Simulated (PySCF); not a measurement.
H3Cl3Si2 (SMILES [SiH3][Si](Cl)(Cl)Cl), singlet, geometry from GFN2-xTB.

Here is a job for PySCF.
```python
from pyscf import gto, scf, dft, solvent

mol = gto.M(
    atom='''
Si    2.27147817   -0.40342840    0.07866731
Si   -0.01752424    0.00311241   -0.00060691
Cl   -0.96462380   -1.15341406   -1.38032149
Cl   -0.44768586    1.93285243   -0.47938434
Cl   -0.93360118   -0.36279027    1.77846072
H     2.53123583   -1.80128009    0.42598990
H     2.90825981    0.44966025    1.08308020
H     2.88563374   -0.12697400   -1.22074881
''',
    basis='6-31g',
    verbose=4,
)

mf = dft.RKS(mol)
mf.xc = 'm062x'
mf = mf.PCM()
mf.with_solvent.method = 'IEF-PCM'
mf.with_solvent.eps = 2.3741
mf.kernel()
mf.analyze()
```

Problem. What is the computed total energy (PySCF with M062X/6-31G, IEF-PCM(toluene))?

Solution. -1961.1849 Eh

Problem. Predict the dipole moment from M062X/6-31G, IEF-PCM(toluene).

Solution. 3.67 D

Problem. What is the computed number of basis functions (M062X/6-31G, IEF-PCM(toluene))?

Solution. 71

Problem. Roughly what does it cost on one core?

Solution. roughly 40 core-seconds.
